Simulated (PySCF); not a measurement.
Family: inverted singlet-triplet and singlet-fission chromophores. Gas-phase values, no solvent. Each species was relaxed from one start; no search for lower structures was made at this level. Strings in code marks are SMILES.

The four lowest singlet excitations (Tamm–Dancoff). Method: PySCF with B3LYP-D3(BJ)/def2-SVP // PBE-D3(BJ)/def2-SVP. B3LYP has the VWN-RPA correlation part, as in Gaussian. Excitations are Tamm–Dancoff values on a coarser integration grid. The basis has no diffuse functions, so Rydberg states are missing or too high.

```json
[
 {"state": "S1", "energy (eV)": "2.45", "wavelength (nm)": "506", "oscillator strength": "0.012"},
 {"state": "S2", "energy (eV)": "3.76", "wavelength (nm)": "330", "oscillator strength": "0.002"},
 {"state": "S3", "energy (eV)": "4.76", "wavelength (nm)": "261", "oscillator strength": "0.056"},
 {"state": "S4", "energy (eV)": "5.84", "wavelength (nm)": "212", "oscillator strength": "1.754"}
]
```

Identify which member gives these states.
A. calicene `C1=CC(=C2C=C2)C=C1`
B. sesquifulvalene `C1=CC=CC(=C2C=CC=C2)C=C1`
C. azulene `c1ccc2cccc-2cc1`
D. pentalene `C1=CC2=CC=CC2=C1`

C, azulene `c1ccc2cccc-2cc1`
